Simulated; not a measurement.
Coupled-cluster diagnostics for Cu(C2H4)Br (C₂H₄BrCu).

Geometry of the singlet (PBE0-D4/def2-SVP):

```xyz
8

Cu   -0.320    0.370   -1.121
C     0.814   -0.368    0.426
C    -0.440   -0.064    0.884
H     1.077   -1.386    0.119
H     1.644    0.339    0.527
H    -0.653    0.896    1.366
H    -1.220   -0.830    0.958
Br   -0.903    1.044   -3.160
```

Correlated methods freeze 20 core orbitals; core or outer-core shells of Br are correlated, in sets that lack core-valence functions.

Estimate the CCSD(T) correlation energy, the shares of MP2 and (T), T1 and the reference's ⟨S²⟩ for: charge 0, singlet, own geometry in def2-TZVP; and the rough time on 4 threads of Arm Neoverse V1 on a shared host.


| state | basis | correlation (eV) | MP2 share (%) | (T) share (%) | T1 | ⟨S²⟩ (pure) | wall time |
| --- | --- | --- | --- | --- | --- | --- | --- |
| charge 0, singlet, own geometry | def2-TZVP | -28.993 | 99.8 | 4.1 | 0.022 | 0.00 (0.00) | 73 s |
Customary marks for T1 are 0.02 (closed shells), 0.045 (open shells) and about 0.05 (3d metals). T1 exceeds 0.02 in 1 of 1 rows and 0.045 in 0; the higher it lies, the less the single-reference result can be trusted.
